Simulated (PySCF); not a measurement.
B3LYP has the VWN-RPA correlation part, as in Gaussian. Excitations are Tamm–Dancoff values on a coarser integration grid. The basis has no diffuse functions, so Rydberg states are missing or too high.

Z-matrix (Å, degrees):
```
C
C 1 1.3752
N 2 1.3735 1 107.54
H 3 1.0020 2 124.83 1 179.97
C 3 1.3552 4 125.24 2 179.58
C 5 1.3733 3 108.00 4 -179.99
H 2 1.0778 3 121.63 4 -0.75
H 5 1.0779 3 121.55 4 0.07
H 6 1.0793 5 126.04 8 0.81
N 1 1.3995 2 127.28 7 -3.11
H 10 1.0088 1 112.90 2 23.32
H 10 1.0090 11 109.36 1 -125.97
```
Charge 0, spin multiplicity 1.

**Question.** Estimate the dipole moment, HOMO–LUMO gap, T1 excitation (TDA), brightest of the four lowest singlets (TDA) and S1–T1 gap (TDA) that B3LYP-D3(BJ)/def2-TZVP // PBE0-D4/def2-TZVP (PySCF 2.14.0) returns for this input.

**Answer.** 
| Quantity | Value |
|---|---|
| dipole moment | 1.78 D |
| HOMO–LUMO gap | 5.95 eV |
| T1 excitation (TDA) | 4.10 eV |
| brightest of the four lowest singlets (TDA) | 5.67 eV |
| S1–T1 gap (TDA) | 0.91 eV |
